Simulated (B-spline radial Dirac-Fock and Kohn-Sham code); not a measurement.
**Photoemission from Es³⁺ at Cu Kα (8047.8 eV), detector at θ = 60°, φ = 180°**

System: einsteinium as Es³⁺ in the configuration [Rn] 5f10. Calculated with a B-spline atomic structure program, using Dirac-Hartree-Slater photoionisation with a Latter tail; cross sections with all multipoles, angular parameters from the dipole term and its interference with E2. Thresholds are orbital energies of the model. For linearly polarised light dσ/dΩ = σ/(4π) [1 + β P₂(cos θ) + (δ + γ cos²θ) sin θ cos φ], with θ from the polarisation vector and φ the angle between the beam and the projection of the electron momentum on the plane normal to the polarisation. The dipole factor is 1 + βP₂ and the non-dipole term is the rest of the bracket. Open shells are filled statistically over j.

Input file task.json (cfg lists n, l and occupation; rrms is the nuclear radius in fm):

```json
{"items": [{
  "Z": 99,
  "q": 3,
  "cfg": [[1, 0, 2], [2, 0, 2], [2, 1, 6], [3, 0, 2], [3, 1, 6], [3, 2, 10], [4, 0, 2], [4, 1, 6], [4, 2, 10], [4, 3, 14], [5, 0, 2], [5, 1, 6], [5, 2, 10], [5, 3, 10], [6, 0, 2], [6, 1, 6]],
  "A": 252,
  "rrms": 5.8505,
  "do": "xps",
  "hv": [59.2, 60, 66.5, 66.9, 80.3, 100, 105.0, 254.0, 385.0, 389.0, 600, 652.0, 1030.0, 2000, 2640.0, 2830.0, 2880.0, 2890.0, 3850.0, 4000, 4100.0, 4830.0, 5330.0, 5414.7, 6790.0, 7270.0, 8047.8, 8430.0, 8770.0, 12000]
}]}
```

Launch: `python xray2_run.py task.json out`

```
subshell  threshold (eV)  σ (kb)     β      γ       δ  dipole factor  non-dipole term  dσ/dΩ (kb/sr)
      3s          6986.8    7.36  1.62   1.64   0.001          0.798           -0.356          0.259
   3p1/2          6598.9    11.2  1.29   0.60   0.057          0.839           -0.180          0.590
   3p3/2          5280.0    27.3  1.43  -0.02   0.018          0.821           -0.011           1.76
   3d3/2          4658.4    30.6  1.19   0.06   0.100          0.851           -0.099           1.83
   3d5/2          4401.9    39.2  1.23   0.26   0.090          0.846           -0.134           2.22
      4s          1889.8    2.66  1.71   0.34  -0.009          0.786           -0.067          0.152
   4p1/2          1707.3    3.57  1.68   0.02  -0.015          0.790           +0.009          0.227
   4p3/2          1348.9    7.42  1.70  -0.03   0.018          0.787           -0.010          0.459
   4d3/2          1056.9    6.26  1.43   0.57   0.091          0.822           -0.203          0.308
   4d5/2           992.5    8.05  1.33   0.71   0.087          0.834           -0.228          0.388
   4f5/2           606.4    1.85  0.96   1.30   0.281          0.880           -0.526         0.0522
   4f7/2           588.4    2.22  0.92   1.33   0.288          0.885           -0.538         0.0615
      5s           461.6   0.776  1.73   0.19  -0.009          0.784           -0.033         0.0464
   5p1/2           385.7   0.964  1.71   0.02  -0.015          0.786           +0.009         0.0610
   5p3/2           292.8    1.90  1.74   0.02   0.019          0.782           -0.021          0.115
   5d3/2           180.4    1.33  1.46   0.66   0.086          0.818           -0.218         0.0633
   5d5/2           166.5    1.68  1.33   0.78   0.085          0.834           -0.242         0.0791
   5f5/2           42.53   0.172  0.95   1.32   0.273          0.881           -0.522        0.00491
   5f7/2           40.42   0.202  0.91   1.34   0.281          0.887           -0.535        0.00565
      6s           93.25   0.164  1.73   0.15  -0.009          0.784           -0.025        0.00992
   6p1/2           69.81   0.174  1.72   0.02  -0.015          0.785           +0.008         0.0110
   6p3/2           54.04   0.305  1.75   0.03   0.020          0.781           -0.023         0.0184
```
